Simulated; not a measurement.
`C[SiH](F)[SiH2]F` + H₂O → `O[SiH2]F` + `C[SiH2]F` at 500 K and 1 bar (formal hydrolysis of the Si–Si bond).

Program: an electronic-structure code. Geometries: PBE0-D4/def2-TZVP. ΔE: electronic, gas phase. CBS: MP2 limit from def2 TZ/QZ plus the TZ coupled-cluster correction, frozen cores. This one scheme is used for every species. One conformer a species, not always the lowest.

| species | CCSD(T)/CBS energy (Eh) | H − E (kJ/mol) | S (J/(mol·K)) |
| --- | --- | --- | --- |
| `C[SiH](F)[SiH2]F` | -819.53717 | 232.2 | 445.8 |
| H₂O | -76.37941 | 73.2 | 206.3 |
| `O[SiH2]F` | -465.96250 | 118.7 | 315.1 |
| `C[SiH2]F` | -430.00374 | 180.6 | 331.4 |

H − E and S are ideal-gas, rigid-rotor, harmonic terms from PBE0-D4/def2-TZVP, for one conformer and one mirror image of each species. 1 Eh = 2625.50 kJ/mol, R = 8.31446 J/(mol·K).

**Question.** By hand: ΔE, ΔH, ΔS and ΔG.

**Answer.** ΔE = (-465.96250) + (-430.00374) − (-819.53717) − (-76.37941) = -0.04966 Eh = -130.4 kJ/mol. Δ(H − E) = 118.7 + 180.6 − 232.2 − 73.2 = -6.1, so ΔH = -136.5 kJ/mol. ΔS = 315.1 + 331.4 − 445.8 − 206.3 = -5.6 J/(mol·K). ΔG = -136.5 − 500 × (-5.6)/1000 = -133.7 kJ/mol.

**Question.** By hand: the equilibrium constant, and the temperature at which ΔG would vanish if ΔH and ΔS stayed fixed.

**Answer.** log₁₀ K = −ΔG/(RT ln 10) = 14.0. ΔG = 0 at ΔH/ΔS = 24375 K, far beyond where these terms or the molecules hold.

The number of gas molecules stays the same, so ΔS is small and ΔH decides. A doubt of 5 kJ/mol in ΔE shifts log₁₀ K by 0.5 here. Other conformers and mirror images would add mixing entropy, several J/(mol·K) or more a flexible species. Modes under 60 cm⁻¹, often nearly free rotors, make the harmonic entropy too high. These are equilibria of isolated gas molecules and say nothing of rates. Largest T1 diagnostic: 0.012 (customary marks: 0.02 for closed shells, 0.045 for open ones).

Wall times of runs on species here (3 to 11 atoms): PBE0-D4/def2-TZVP relaxation (4 runs), 0.8 to 21 s each; PBE0-D4/def2-TZVP vibrational analysis (4 runs), 0.8 s to 2.2 min each. They ran on 2 to 4 threads of AMD EPYC 7R13 or Arm Neoverse V1 (where recorded). Some hosts were shared, and the program was a development build.
